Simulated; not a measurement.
C2H7FSi2 can be A, `FC1([SiH3])C[SiH2]1`, or B, `FC1[SiH2]C[SiH2]1`.

Calculated with an electronic-structure code (gas phase, PBE0-D4/def2-TZVP geometries, no zero-point term in ΔE). CCSD(T)/CBS adds triple-zeta CCSD(T) − MP2 to the extrapolated MP2 energy (def2 sets, frozen cores). Functionals use def2-TZVPP. B3LYP here is the variant with VWN-RPA as its local correlation; programs differ in this.

Which isomer does CCSD(T)/CBS put lower? Give the gap. (An estimate is asked.)

The calculation gave: B, by 117.4 kJ/mol.

Give E(B) − E(A) in kJ/mol with MP2/def2-TZVPP, CCSD/def2-TZVPP, HF/def2-TZVPP, B2PLYP, PBE-D4, B3LYP-D4, PBE0-D4. (Best estimate.)

The program gave: MP2/def2-TZVPP -117.5, CCSD/def2-TZVPP -117.1, HF/def2-TZVPP -120.5, B2PLYP -113.3, PBE-D4 -111.6, B3LYP-D4 -111.7, PBE0-D4 -119.3. None reverses the order clearly.

Largest T1 diagnostic: 0.013.

From PBE to PBE0 (25 % exact exchange), in def2-TZVPP and without D4, E(B) − E(A) moves by −7.9 kJ/mol.

Wall times of runs on species here (12 atoms): PBE-D4/def2-TZVPP single point (2 runs), 1.6 to 2.9 s each; PBE0-D4/def2-TZVP vibrational analysis, 3.2 min. They ran on 4 threads of Arm Neoverse V2 or Intel Xeon 6975P-C. The hosts were shared, so the times are rough. The program was a development build.
